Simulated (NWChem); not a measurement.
# CH₃NO₃Si; SMILES O[Si]1(O)N=CO1

```xyz
9

O      0.0403     1.3588    -1.3012
Si    -0.0688     0.3501    -0.0039
O     -0.0294     1.3550     1.3006
N     -1.1499    -1.0792     0.0286
C     -0.0280    -1.7321     0.0089
O      1.1233    -0.9762    -0.0291
H      0.1831     0.9281    -2.1615
H     -0.3569     0.9638     2.1290
H      0.1127    -2.8336     0.0215
```
Atoms are numbered in this order, from 1.

All runs: NWChem. Structure relaxed at the PBE-D3(BJ)/def2-SVP level. Vzz is the largest principal value of the second derivative of the potential at the nucleus (NWChem prints the opposite sign); η is the asymmetry. Non-relativistic.

Estimate the computed values for CAM-B3LYP/def2-SVP. Quantities: Vzz O3 (a.u.); η O3; Vzz N4 (a.u.); η N4; Vzz O6 (a.u.); η O6.


| Item | Value |
|---|---|
| Vzz O3 (a.u.) | 1.380 |
| η O3 | 0.60 |
| Vzz N4 (a.u.) | -0.596 |
| η N4 | 0.39 |
| Vzz O6 (a.u.) | 1.205 |
| η O6 | 0.47 |
